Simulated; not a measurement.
Reactions of `[SH][In]([Br])[Br]`.

Isolated molecules relaxed with PBE0-D4/def2-TZVP; ΔE leaves out vibrations. CCSD(T)/CBS adds triple-zeta CCSD(T) − MP2 to the extrapolated MP2 energy (def2 sets, frozen cores). This one scheme is used for every species, atoms too. Functionals use def2-TZVPP. Open shells (•) are unrestricted, without spin–orbit coupling. Spin–orbit coupling would lower the free atoms: a little for S; clearly for Br; strongly for In. def2 core potentials past Kr. Bonds to Br, Ga, In are less sure, by a few kJ/mol each and by 10 to 20 or more in all where they break to atoms, as the def2 sets lack core-valence functions. Scalar relativity is left out up to krypton. Each species was taken in one conformer, which may not be the lowest.

```tsv
reaction	PBE-D4 (kcal/mol)
`[SH][In]([Br])[Br]` + `C[O][InH][O]C` → `[Br][InH][Br]` + `C[O][In]([SH])[O]C`	1.0
`[SH][In]([Br])[Br]` + `CC(O)Cl` → `[CH3][In]([SH])[Br]` + `OC(Cl)Br`	36.4
`[SH][In]([Br])[Br]` + H₂O → `[OH][In]([SH])[Br]` + HBr	23.9
`[SH][In]([Br])[Br]` + CH₄ → `[CH3][In]([SH])[Br]` + HBr	32.8
`[SH][In]([Br])[Br]` + HCl → `[Cl][In]([Br])[Br]` + H₂S	-2.9
`[SH][In]([Br])[Br]` + NH₃ → `[NH2][In]([SH])[Br]` + HBr	28.5
`[SH][In]([Br])[Br]` + `[NH2][In]([SH])[Br]` → `[NH2][In]([Br])[Br]` + `[SH][In]([SH])[Br]`	-0.2
`[SH][In]([Br])[Br]` → 2 Br• + H• + In• + S•	295.8
`[SH][In]([Br])[Br]` + NH₃ → `[NH2][In]([Br])[Br]` + H₂S	19.6
`[SH][In]([Br])[Br]` + `[NH2][Ga]([F])[SH]` → `[F][In]([Br])[Br]` + `[NH2][Ga]([SH])[SH]`	9.1
```

Question: Give the CCSD(T)/CBS values in the same order. (Best estimate.)

Answer: The calculation gave: 1.0, 40.4, 25.4, 33.9, -3.7, 28.8, -0.2, 299.0, 18.6, 9.5 kcal/mol.

Largest T1 diagnostic: 0.017, for `C[O][InH][O]C`.

Wall-clock times of runs on species here (2 to 13 atoms): PBE-D4/def2-TZVPP single point (21 runs), 0.2 to 6 s each on 2 to 4 threads, plus one NVIDIA H100 GPU for one of the runs; PBE0-D4/def2-TZVP vibrational analysis (19 runs), 0.8 s to 7.3 min each on 2 to 4 threads, plus one NVIDIA H100 GPU for one of the runs. They ran on various AMD EPYC and Arm Neoverse processors (where recorded). Some hosts and some GPUs were shared, so the times are rough. The program was a development build.
